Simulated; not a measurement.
What each rung costs, and what it gives

The pair of SiH$_{4}$ (SMILES [SiH4], atoms 1–5) and CH$_{3}$NO (SMILES NC=O, atoms 6–11), both closed shells, in one local arrangement (a lower one may exist), relaxed at PBE0-D4/def2-TZVP:

Si1  (-0.085, 0.190, -1.936)
H2  (0.660, -1.096, -1.898)
H3  (-0.319, 0.566, -3.355)
H4  (0.706, 1.247, -1.261)
H5  (-1.392, 0.018, -1.253)
N6  (0.533, -0.618, 1.388)
C7  (-0.372, 0.296, 1.806)
O8  (-0.138, 1.465, 1.984)
H9  (1.491, -0.337, 1.259)
H10  (0.292, -1.589, 1.308)
H11  (-1.376, -0.144, 1.958)
(Å)

Interaction energies are counterpoise-corrected; the time is that of the whole pair.

Computed with an electronic-structure code (basis: as named in each row); correlated methods freeze the cores. B3LYP uses VWN-RPA correlation. Extrapolation: Hartree–Fock as exp(−7.88 √X), correlation as X^−2.97.

Times are rough, for one single point on 4 threads of a shared host (Intel Xeon Platinum 8488C).

The estimate by CCSD(T) at an estimated basis limit (MP2 extrapolated from triple and quadruple zeta, plus CCSD(T) − MP2 in triple zeta) is -6.1 kJ/mol.

```
   method        basis  time (s)  interaction energy (kJ/mol)  method less estimate
       HF       STO-3G   under 1                          3.9                  10.0
   PBE-D4       STO-3G   under 1                         -3.1                   3.0
    SPW92     def2-SVP   under 1                         -8.9                  -2.8
 B3LYP-D4        6-31G   under 1                         -4.4                   1.8
  PBE0-D4     def2-SVP   under 1                         -6.3                  -0.1
   PBE-D4     def2-SVP   under 1                         -6.5                  -0.3
   PBE-D4  def2-TZVPPD         2                         -6.7                  -0.6
revPBE-D4  def2-TZVPPD         2                         -5.8                   0.4
  BLYP-D4  def2-TZVPPD         2                         -5.2                   0.9
  wB97M-V     def2-SVP         2                         -5.8                   0.3
  PBE0-D4  def2-TZVPPD         2                         -6.4                  -0.3
 B3LYP-D4  def2-TZVPPD         2                         -5.9                   0.2
 HSE06-D4  def2-TZVPPD         2                         -6.3                  -0.2
  CCSD(T)     def2-SVP         3                         -0.8                   5.3
r2SCAN-D4  def2-TZVPPD         4                         -6.3                  -0.2
   B97M-V  def2-TZVPPD         5                         -6.0                   0.1
  wB97X-V  def2-TZVPPD         6                         -6.2                   0.0
   B2PLYP  def2-TZVPPD         6                         -0.7                   5.4
  wB97M-V  def2-TZVPPD         6                         -6.3                  -0.2
      MP2  def2-QZVPPD        19                         -5.7                   0.4
  CCSD(T)  def2-TZVPPD       110                         -5.2                   0.9
```

No T1 diagnostic of these runs exceeds 0.017.
